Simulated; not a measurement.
System: GeHF, charge 0, singlet. The singlet is the ground state, as in other simple germylenes. GeHF (SMILES [F][GeH]).
B3LYP-D3(BJ)/def2-TZVP minimum from the program:
```xyz
3

Ge    -0.1260    -0.2232     0.2785
H     -0.9771    -1.0422    -0.8228
F      0.5567     0.9092    -0.8988
```
Charge 0, spin multiplicity 1.

Total energies in cc-pVTZ, 12 correlated electrons, 15 frozen orbitals. Open shells are spin-unrestricted; no spin-orbit coupling. Correlated methods leave the cores frozen (noble-gas shells, and filled d and f shells in the p block). No relativity. The restricted determinant of HFGe ([F][GeH], singlet) is unstable towards broken spin symmetry in at least one set run.

```tsv
method	program	energy (Eh)	minus CCSDT(Q) (mEh)
HF	unnamed code	-2175.46958	378.97
MP2	unnamed code	-2175.82191	26.64
CCSD	unnamed code	-2175.83617	12.38
CCSD(T)	unnamed code	-2175.84757	0.98
CCSDT(Q)	unnamed code	-2175.84855	0.00
```

Rough core times of the program's runs on a shared machine: CCSD(T) under 20 s, CCSDT(Q) 2 min.
